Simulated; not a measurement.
Reactions of `F[SiH2][GeH2][SiH3]`.

Gas-phase electronic energies from the program, PBE0-D4/def2-TZVP geometries. CCSD(T)/CBS is the MP2 limit (def2-TZVPP, def2-QZVPP) plus CCSD(T) − MP2 in def2-TZVPP, frozen cores. This one scheme is used for every species. Functionals use def2-TZVPP. def2 core potentials past Kr. For Br, Ge, In, Se outer-core shells are correlated without core-valence functions, which leaves a few kJ/mol of doubt a bond. Scalar relativity is left out up to krypton. Each species was taken in one conformer, which may not be the lowest.

```json
{"reaction": "`F[SiH2][GeH2][SiH3]` + H₂ → `[SiH3][GeH3]` + `F[SiH3]`", "CCSD(T)/CBS(def2) (kJ/mol)": "-4"}
{"reaction": "`F[SiH2][GeH2][SiH3]` + `OCF` → `FCO[SiH2]F` + `[SiH3][GeH3]`", "CCSD(T)/CBS(def2) (kJ/mol)": "-90"}
{"reaction": "`F[SiH2][GeH2][SiH3]` + `C[Si](O)(O)Br` → `C[Si](O)(Br)O[SiH3]` + `F[SiH2][GeH3]`", "CCSD(T)/CBS(def2) (kJ/mol)": "?"}
{"reaction": "`F[SiH2][GeH2][SiH3]` + `COCO` → `OCOC[SiH3]` + `F[SiH2][GeH3]`", "CCSD(T)/CBS(def2) (kJ/mol)": "46"}
{"reaction": "`F[SiH2][GeH2][SiH3]` + `[SiH3]SS` → `[SiH3]SS[SiH3]` + `F[SiH2][GeH3]`", "CCSD(T)/CBS(def2) (kJ/mol)": "-37"}
{"reaction": "`F[SiH2][GeH2][SiH3]` + `[OH][GeH3]` → `F[SiH2][O][GeH3]` + `[SiH3][GeH3]`", "CCSD(T)/CBS(def2) (kJ/mol)": "?"}
{"reaction": "`F[SiH2][GeH2][SiH3]` + H₂Se → `F[SiH2][SeH]` + `[SiH3][GeH3]`", "CCSD(T)/CBS(def2) (kJ/mol)": "-54"}
{"reaction": "`F[SiH2][GeH2][SiH3]` + `C[NH][GeH3]` → `C[N]([GeH3])[SiH2]F` + `[SiH3][GeH3]`", "CCSD(T)/CBS(def2) (kJ/mol)": "-72"}
{"reaction": "`F[SiH2][GeH2][SiH3]` + `[OH][In]([F])[SH]` → `[F][In]([SH])[O][SiH3]` + `F[SiH2][GeH3]`", "CCSD(T)/CBS(def2) (kJ/mol)": "?"}
{"reaction": "`F[SiH2][GeH2][SiH3]` + `C[SiH2]N` → `C[SiH2]N[SiH2]F` + `[SiH3][GeH3]`", "CCSD(T)/CBS(def2) (kJ/mol)": "-72"}
```

(1) Fill in the missing values. (An estimate is asked.)

Largest T1 diagnostic: 0.016, for `[OH][In]([F])[SH]`.

Answers

(1) The program gave: `F[SiH2][GeH2][SiH3]` + `C[Si](O)(O)Br` → `C[Si](O)(Br)O[SiH3]` + `F[SiH2][GeH3]`: -81.7 kJ/mol; `F[SiH2][GeH2][SiH3]` + `[OH][GeH3]` → `F[SiH2][O][GeH3]` + `[SiH3][GeH3]`: -118.0 kJ/mol; `F[SiH2][GeH2][SiH3]` + `[OH][In]([F])[SH]` → `[F][In]([SH])[O][SiH3]` + `F[SiH2][GeH3]`: -75.9 kJ/mol.

Wall-clock times of runs on species here (2 to 13 atoms): PBE0-D4/def2-TZVPP single point (23 runs), 0.05 to 14 s each on 2 to 4 threads, plus one NVIDIA H100 GPU for 2 of the runs; MP2/def2-QZVPP single point (17 runs), 4.3 to 45 s each on 2 to 4 threads, plus one NVIDIA H100 GPU for 3 of the runs; PBE0-D4/def2-TZVP relaxation (23 runs), 0.15 to 94 s each on 2 to 4 threads, plus one NVIDIA H100 GPU for 3 of the runs; PBE0-D4/def2-TZVP vibrational analysis (16 runs), 0.15 s to 4.4 min each on 2 to 4 threads, plus one NVIDIA H100 GPU for 2 of the runs. They ran on various AMD EPYC, Arm Neoverse and Intel Xeon processors (where recorded). Some hosts and some GPUs were shared with other jobs. The program was a development build.
